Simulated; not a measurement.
The lawrencium ion Lr83+, configuration [Ar] 3d2. Method: scalar-relativistic Kohn-Sham, PBE, spin-unpolarised, spherical densities, point nucleus; computed with a radial shooting solver on a logarithmic mesh with Libxc functionals.

Normalised radial functions P(r) = r R(r), r in bohr:

r               2s       3s       4p
0.0006167   1.2827   0.6526   0.0108
0.0007777   1.4625   0.7434   0.0154
0.0009808   1.6577   0.8415   0.0221
0.001237    1.8648   0.9450   0.0317
0.001572    2.0847   1.0539   0.0459
0.001983    2.2917   1.1549   0.0655
0.002501    2.4767   1.2426   0.0931
0.003154    2.6163   1.3043   0.1317
0.003977    2.6786   1.3228   0.1852
0.005016    2.6226   1.2759   0.2580
0.006326    2.4002   1.1381   0.3549
0.007978    1.9608   0.8834   0.4798
0.01006     1.2630   0.4926   0.6334
0.01279     0.2537  -0.0557   0.8154
0.01613    -0.9606  -0.6886   0.9937
0.02034    -2.2927  -1.3314   1.1341
0.02565    -3.5382  -1.8274   1.1727
0.03235    -4.4298  -1.9685   1.0261
0.0408     -4.7171  -1.5561   0.6192
0.05145    -4.2897  -0.5161  -0.0582
0.06489    -3.2807   0.9701  -0.8719
0.08183    -2.0502   2.4247  -1.4943
0.104      -0.9752   3.2567  -1.4699
0.1312     -0.3502   3.0601  -0.5370
0.1654     -0.0865   2.1084   0.9838
0.2086     -0.0134   1.0370   2.2158
0.2631     -0.0012   0.3435   2.3748
0.3318     0.0000   0.0702   1.5667
0.4185     0.0000   0.0079   0.6360
0.5278     0.0000   0.0004   0.1482
0.6656     0.0000   0.0000   0.0177

2s: eigenvalue -37554 eV, 1 radial node at r = 0.0135 bohr, <r> = 0.0475 bohr, 90 % of the charge inside 0.0746 bohr. 3s: eigenvalue -14482.6 eV, 2 radial nodes at r = 0.0125, 0.0561 bohr, <r> = 0.119 bohr, 90 % of the charge inside 0.174 bohr. 4p (empty): eigenvalue -6793.8 eV, 2 radial nodes at r = 0.0506, 0.143 bohr, <r> = 0.239 bohr, 90 % of the charge inside 0.340 bohr.

The calculation behind this took 0.08 s of wall time on one thread (processor not recorded).
